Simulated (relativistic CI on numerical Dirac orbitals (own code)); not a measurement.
## Calculated levels, Mc¹¹⁰⁺

These numbers are calculated, not measured: Dirac-Coulomb-Breit CI, KLI orbitals optimised for each configuration, model QED, unscaled Slater integrals (own radial code, finite nucleus).

Configuration list (outside the closed core 1s2): 2s2 2p, 2s 2p2, 2p3, 2s2 3s, 2s2 3p, 2s2 3d, 2p2 3s, 2s 2p 3s, 2p2 3p, 2s2 4s, 2p2 3d, 2s 2p 3p, 2s2 4p, 2s2 4d, 2s2 4f, 2s 2p 3d. Levels of other configurations are missing.

The lowest level is 2s2 2p 2P°_1/2, with 100 % of that term; Hund's rules for 2s2 2p give 2P° with J = 1/2, in agreement.

```tsv
No.	Configuration	Term	J	E (Ry)	%	Lifetime (s)	jj configuration (%)
1	2s2 2p	2P°	1/2	0.00	100		2p1/2 (100)
2	2s 2p2(3P)	4P	1/2	35.92	45	2.69e-11	2s 2p1/2^2 (100)
3	2s2 2p	2P°	3/2	980.78	98	3.67e-14	2p3/2 (98)
4	2s 2p2(3P)	4P	3/2	1001.24	89	4.74e-14	2s 2p1/2 2p3/2 (100)
5	2s 2p2(1D)	2D	5/2	1003.47	66	1.65e-12	2s 2p1/2 2p3/2 (100)
6	2s 2p2(1D)	2D	3/2	1015.53	60	5.70e-16	2s 2p1/2 2p3/2 (100)
7	2s 2p2(3P)	2P	1/2	1016.07	67	5.53e-16	2s 2p1/2 2p3/2 (100)
8	2p3	2P°	3/2	1051.35	49	7.69e-16	2p3/2 (98)
9	2s 2p2(3P)	4P	5/2	1985.42	66	2.25e-15	2s 2p3/2^2 (100)
10	2s 2p2(1S)	2S	1/2	2001.42	67	7.16e-16	2s 2p3/2^2 (100)
11	2s 2p2(3P)	2P	3/2	2001.70	56	3.69e-16	2s 2p3/2^2 (100)
12	2p3	4S°	3/2	2023.80	56	3.74e-16	2p1/2 2p3/2^2 (100)
13	2p3	2D°	5/2	2024.41	100	3.80e-16	2p1/2 2p3/2^2 (100)
14	2p3	2P°	1/2	2033.71	100	3.65e-16	2p1/2 2p3/2^2 (100)
15	2s2 3s	2S	1/2	2475.59	97	3.20e-16	3s (97)
16	2s2 3p	2P°	1/2	2485.63	92	4.10e-15	3p1/2 (92)
17	2s 2p 3s	4P°	1/2	2494.83	87	3.44e-16	2s 2p1/2 3s (98)
18	2s 2p 3s	4P°	3/2	2496.70	56	3.15e-16	2s 2p1/2 3s (100)
19	2s 2p 3p	4D	1/2	2502.34	73	5.78e-16	2s 2p1/2 3p1/2 (100)
20	2s 2p 3s	2P°	1/2	2503.88	95	3.65e-16	2s 2p1/2 3s (96)
21	2s 2p 3p	4D	3/2	2503.95	37	2.11e-16	2s 2p1/2 3p1/2 (100)
22	2s 2p 3p	4P	1/2	2514.81	43	3.17e-16	2s 2p1/2 3p1/2 (98)
23	2p2(3P) 3s	4P	1/2	2537.42	43	3.78e-16	2p1/2^2 3s (97)
24	2p2(1S) 3p	2P°	1/2	2543.41	46	1.41e-16	2p1/2^2 3p1/2 (97)
25	2s2 3p	2P°	3/2	2775.79	98	2.99e-15	3p3/2 (98)
26	2s2 3d	2D	3/2	2781.88	97	7.69e-17	3d3/2 (97)
27	2s 2p 3p	4P	3/2	2794.79	34	1.73e-15	2s 2p1/2 3p3/2 (100)
28	2s 2p 3p	2D	5/2	2796.85	44	3.69e-15	2s 2p1/2 3p3/2 (100)
29	2s 2p 3p	2D	3/2	2798.04	44	8.61e-16	2s 2p1/2 3p3/2 (99)
30	2s 2p 3p	2P	1/2	2798.48	44	4.56e-16	2s 2p1/2 3p3/2 (100)
31	2s 2p 3d	4F°	3/2	2799.97	64	2.50e-16	2s 2p1/2 3d3/2 (100)
32	2s 2p 3d	2F°	5/2	2802.07	40	4.97e-16	2s 2p1/2 3d3/2 (100)
33	2s 2p 3d	2P°	3/2	2803.51	29	6.86e-17	2s 2p1/2 3d3/2 (100)
34	2s 2p 3d	4D°	1/2	2804.11	51	6.22e-17	2s 2p1/2 3d3/2 (100)
35	2p2(1S) 3p	2P°	3/2	2835.08	36	7.57e-16	2p1/2^2 3p3/2 (97)
36	2s2 3d	2D	5/2	2839.30	97	1.02e-16	3d5/2 (97)
37	2p2(1S) 3d	2D	3/2	2839.63	43	4.38e-16	2p1/2^2 3d3/2 (97)
38	2s 2p 3d	4P°	5/2	2857.38	34	1.02e-16	2s 2p1/2 3d5/2 (100)
39	2s 2p 3d	2F°	7/2	2859.51	44	1.03e-16	2s 2p1/2 3d5/2 (100)
40	2s 2p 3d	2F°	5/2	2860.85	44	1.00e-16	2s 2p1/2 3d5/2 (100)
41	2s 2p 3d	2P°	3/2	2861.42	40	9.93e-17	2s 2p1/2 3d5/2 (100)
42	2p2(1S) 3d	2D	5/2	2897.21	37	1.00e-16	2p1/2^2 3d5/2 (97)
43	2p3	2P°	3/2	3015.78	50	2.48e-16	2p3/2^3 (100)
44	2s2 4s	2S	1/2	3298.04	100	4.80e-16	4s (100)
45	2s2 4p	2P°	1/2	3302.01	100	8.88e-16	4p1/2 (100)
```

Energies count from the lowest computed level; ° marks odd parity; lifetimes are radiative, by E1, M1, E2, M2 decay to levels of this space only. Percentages are summed over parent terms; the parents shown are those of the largest component, closed shells are left out there. Filled j subshells are mostly left out of the jj labels.

The mean weight of the leading LS term, summed over parents, in these 45 levels is 64 %, and that of the leading jj configuration (from the same eigenvectors) 99 %, so jj coupling describes them better and the LS labels are nominal.

At this charge energies of transitions that change n are usually good to better than 1 %, and those within a shell (Δn = 0) to a few per cent.

LS names give the leading component of a level, which can be under half, so a name can repeat, a term be missing and a line seem to break the LS rules.

Time and hardware: the run behind this took 0.93 s of wall time on one thread (processor not recorded).
